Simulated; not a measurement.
Charge is removed step by step from the 1s down level of Es43+, starting from 1s(up 1, down 1) 2s2 2p6 3s2 3p6 3d10 4s2 4p6 4d10 4f10. Method: scalar-relativistic Kohn-Sham, r2SCAN, spin-polarised, spherical densities, finite nucleus; open shells are filled with parallel spins first (spin-orbit coupling, left out, can overturn this in heavy ions); meta-GGA in the generalised Kohn-Sham scheme; Fermi nuclear charge, rms radius 5.85 fm (estimated from 0.836 A^(1/3) + 0.57 fm); computed with a radial shooting solver on a logarithmic mesh with Libxc functionals.

\begin{tabular}{lrrr}
removed (e) & E - E(0) (eV) & eigenvalue (eV) & E minus straight line (eV) \\ \hline
0 & 0.000 & -140856 & 0.000 \\
0.25 & 35213 & -141231 & -128.211 \\
0.5 & 70519 & -141578 & -163.837 \\
0.75 & 105909 & -141867 & -114.568 \\
1 & 141365 & -142035 & 0.000 \\
\end{tabular}

Removing the whole electron costs 141365 eV by Delta-SCF, against 140856 eV from minus the eigenvalue at the starting occupation. Slater's transition state (half an electron removed) gives 141578 eV. Integrating minus the eigenvalue over the occupation (Janak's theorem) gives 141537 eV. In this scalar-relativistic scheme the density is built from large components alone, so the theorem holds only approximately. The mean slope of the eigenvalue, de/dn, is 1180 eV per electron.

Time and hardware: 5 timed runs behind this needed 0.23 to 0.25 s of wall time each (median 0.24 s), on one thread (processor not recorded).
